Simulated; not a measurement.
A set of 12 reactions (silylene extrusion), with CCSD(T)/CBS values in kJ/mol:

| reaction | ΔE |
| --- | --- |
| `CC[SiH](O)P` → `CC[Si]O` + PH₃ | 202.0 |
| `C[SiH](N)[CH2][AlH2]` → `[CH3][AlH2]` + `C[Si]N` | 173.9 |
| `O[Si](F)(Cl)Br` → `ClBr` + `O[Si]F` | 465.1 |
| `N[SiH2][S][GeH3]` → `[SH][GeH3]` + `N[SiH]` | 230.7 |
| `C[SiH](Cl)[GeH3]` → `C[Si]Cl` + GeH₄ | 205.9 |
| `O/C=[C](\[AlH2])[SiH3]` → `O/C=[CH]\[AlH2]` + `[SiH2]` | 251.2 |
| `F[SiH2]N[SiH](F)F` → `N[SiH](F)F` + `F[SiH]` | 280.3 |
| `F[SiH2][SiH](Cl)Cl` → `Cl[SiH2]Cl` + `F[SiH]` | 190.9 |
| `CC(=N)O[SiH2]O` → `CC(=N)O` + `O[SiH]` | 299.4 |
| `FC[SiH2]O[SiH3]` → `FCO[SiH3]` + `[SiH2]` | 375.1 |
| `C[Si](O)([AlH2])S` → `[OH][AlH2]` + `C[Si]S` | 132.8 |
| `F[CH]([SiH3])[AlH][SiH3]` → `F[CH2][AlH][SiH3]` + `[SiH2]` | 228.8 |

Gas-phase electronic energies from the program, PBE0-D4/def2-TZVP geometries. CCSD(T)/CBS is the MP2 limit (def2-TZVPP, def2-QZVPP) plus CCSD(T) − MP2 in def2-TZVPP, frozen cores. This one scheme is used for every species. Double bonds are as drawn, so ΔE can hold a change between cis and trans. DFT in def2-TZVPP. B3LYP here is the variant with VWN-RPA as its local correlation; programs differ in this. For Br, Ge outer-core shells are correlated without core-valence functions, which leaves a few kJ/mol of doubt a bond. Scalar relativity is left out up to krypton. One conformer a species, not always the lowest. Close contacts that the SMILES don't draw, and that count in the energies: S···Al 2.50 Å in `C[Si](O)([AlH2])S`.

Task: Give the mean, mean absolute and largest difference (level minus CCSD(T)/CBS, kJ/mol) for: PBE-D4, r2SCAN-D4, B3LYP-D4, PBE, PBE0, MP2/def2-TZVPP, SCS-MP2/def2-TZVPP, CCSD/def2-TZVPP, CCSD(T)/def2-TZVPP, HF/def2-QZVPP, MP2/def2-QZVPP, SCS-MP2/def2-QZVPP, MP2/CBS(def2), CCSD/CBS(def2). (Best estimate.)

Result: The calculation gave: 
| level | mean | mean absolute | largest |
| --- | --- | --- | --- |
| PBE-D4 | -4.7 | 11.0 | -29.3 |
| r2SCAN-D4 | 16.1 | 16.1 | 23.1 |
| B3LYP-D4 | -9.2 | 9.2 | -25.4 |
| PBE | -15.2 | 16.0 | -40.7 |
| PBE0 | -0.4 | 6.1 | 13.7 |
| MP2/def2-TZVPP | 11.9 | 11.9 | 24.8 |
| SCS-MP2/def2-TZVPP | -0.6 | 3.0 | -7.0 |
| CCSD/def2-TZVPP | -9.6 | 9.6 | -13.9 |
| CCSD(T)/def2-TZVPP | -6.7 | 6.7 | -12.1 |
| HF/def2-QZVPP | -15.8 | 16.2 | -33.5 |
| MP2/def2-QZVPP | 15.7 | 15.7 | 27.1 |
| SCS-MP2/def2-QZVPP | 3.5 | 4.6 | 8.9 |
| MP2/CBS(def2) | 18.6 | 18.6 | 30.9 |
| CCSD/CBS(def2) | -2.9 | 3.1 | -6.5 |

The largest T1 diagnostic in the set is 0.016, for `O[SiH]` (customary mark 0.02).

CCSD(T)/CBS is a level of theory with its own doubt, and the functionals carry their triple-zeta basis error, so these figures describe this set and don't rank the functionals.

Wall-clock times of runs on species here (2 to 15 atoms): PBE-D4/def2-TZVPP single point (33 runs), 0.3 to 10 s each on 2 to 4 threads, plus one NVIDIA H100 GPU for one of the runs; r2SCAN-D4/def2-TZVPP single point (33 runs), 0.55 to 14 s each on 2 to 4 threads, plus one NVIDIA H100 GPU for one of the runs; MP2/def2-QZVPP single point (22 runs), 4.3 to 70 s each on 2 to 4 threads, plus one NVIDIA H100 GPU for one of the runs; PBE0-D4/def2-TZVP vibrational analysis (28 runs), 0.9 s to 6.4 min each on 2 to 4 threads. They ran on various AMD EPYC, Arm Neoverse and Intel Xeon processors (where recorded). Some hosts and some GPUs were shared with other jobs. The program was a development build.
